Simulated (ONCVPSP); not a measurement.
**Scattering properties, ONCV potential for Cl (Z = 17)**

- Element: chlorine (Cl)
- Generator: ONCVPSP 4.0.1
- Type: optimised norm-conserving Vanderbilt (ONCV)
- Functional: PBE
- Relativity: scalar-relativistic
- Frozen core: [Ne]
- Valence charge: 7
- Reference configuration: 3s2 3p5
- Partial waves: 3s: rc 1.45 bohr, ncon 4, nbas 7, qcut 5.8 1/bohr, 2 projectors, debl 2.7 Ha; 3p: rc 1.05 bohr, ncon 4, nbas 8, qcut 8.4 1/bohr, 2 projectors, debl 3.1 Ha; d scattering state at 0.12 Ha: rc 1.45 bohr, ncon 4, nbas 8, qcut 7.6 1/bohr, 2 projectors, debl 2.4 Ha
- Local potential: polynomial inside 0.75 bohr (lpopt 5, dvloc0 2 Ha)
- Core correction: Teter function, fcfact 5.5, rcfact 1.15

The phase is arctan(r·R′/R) of the radial function R(r), unwrapped; energies in Ha, scanned from -2 to 5 Ha. A pole is an energy at which the radial function vanishes at the test radius. The pseudo phase is shifted by a multiple of π to meet the all-electron one at the reference energy, and phase errors are pseudo minus all-electron; the curves can meet again beyond the range given. Levels narrower than the energy grid can be missing from the lists of poles.

Task: For each channel, where are the poles, and over which energies does the pseudopotential scatter like the atom?

Result:

| channel | radius (bohr) | reference energy (Ha) | poles, all-electron | poles, pseudo | unbroken range about the reference energy with phases within 0.05 rad | phase error 1 Ha above the reference energy (rad) |
| --- | --- | --- | --- | --- | --- | --- |
| s | 1.47 | -0.76 | 1.81 | 1.81 | below 4.9 | -0.000 |
| p | 1.07 | -0.32 | none | none | the whole range | +0.001 |
| d | 1.47 | 0.12 | 2.73 | 2.73 | the whole range | -0.000 |

Note: ghosts flagged at negative energy: p at -105.4 eV; GHOST(+) flagged for s at 161.8 eV. A true bound ghost makes a file unfit for plane-wave use.

Phases in the p channel:

```csv
E (Ha),all-electron,pseudo
-1.98,0.746,0.758
-1.62,0.630,0.637
-1.26,0.487,0.490
-0.90,0.311,0.312
-0.54,0.104,0.104
-0.18,-0.123,-0.123
0.18,-0.350,-0.350
0.54,-0.556,-0.555
0.90,-0.730,-0.729
1.26,-0.871,-0.871
1.62,-0.985,-0.984
1.98,-1.076,-1.075
2.34,-1.149,-1.149
2.70,-1.210,-1.210
3.06,-1.261,-1.261
3.42,-1.304,-1.304
3.78,-1.341,-1.340
4.14,-1.373,-1.372
4.50,-1.401,-1.400
4.86,-1.426,-1.425
```

Timing: the ONCVPSP run behind this needed 3.2 s (wall time) on one thread (processor not recorded).
